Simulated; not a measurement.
CH7AlOSi, SMILES `C[SiH2][AlH][OH]`. Total charge 0; spin multiplicity 1.

```xyz
11

C     0.083   -1.245   -1.323
Si   -0.656    0.399   -0.785
Al    0.044    1.100    1.455
O     1.172    0.077    2.215
H    -0.215   -2.043   -0.640
H     1.174   -1.196   -1.318
H    -0.246   -1.512   -2.330
H    -0.282    1.462   -1.768
H    -2.148    0.319   -0.835
H    -0.447    2.396    2.241
H     1.524    0.245    3.088
```

Question: What are the harmonic wavenumbers in cm⁻¹ at PBE0-D4/def2-TZVP (finite differences of forces, unscaled)? (An estimate is asked.)

Answer: The calculation gave: 30, 83, 148, 217, 303, 371, 414, 483, 569, 606, 668, 703, 709, 841, 887, 890, 931, 1275, 1451, 1452, 1891, 2173, 2175, 3055, 3141, 3142, 3948.

Question: Is this a minimum?

Answer: Yes, all 27 modes are real.

Question: Give the ideal-gas thermochemistry at 298.15 K and 1 bar (rigid rotor, harmonic oscillator; point group C1, symmetry number 1).

Answer: Zero-point energy 194.7 kJ/mol; H(298) − E = 217.9 kJ/mol; entropy 365.1 J/(mol·K), of which translation 165.0, rotation 112.2, vibration 87.8; G(298) − E = 109.0 kJ/mol. Modes under 100 cm⁻¹ are hindered rotations or soft bends, so the harmonic entropy is rough.

Question: And at 400, 500, 600, 800 and 1000 K?

Answer: 
| T (K) | H − E (kJ/mol) | S (J/mol/K) | G − E (kJ/mol) |
| --- | --- | --- | --- |
| 400 | 231.2 | 403.4 | 69.9 |
| 500 | 246.2 | 436.7 | 27.8 |
| 600 | 262.6 | 466.6 | -17.4 |
| 800 | 298.6 | 518.3 | -116.0 |
| 1000 | 338.0 | 562.2 | -224.2 |

Question: Rotational constants (cm⁻¹)?

Answer: 0.2452, 0.07364, 0.05838.

Wall-clock times of runs on this molecule (11 atoms): PBE0-D4/def2-TZVP relaxation, 29 s; PBE0-D4/def2-TZVP vibrational analysis, 2.4 min. They ran on 2 threads of Intel Xeon Platinum 8488C. The hosts were shared, and the program was a development build.
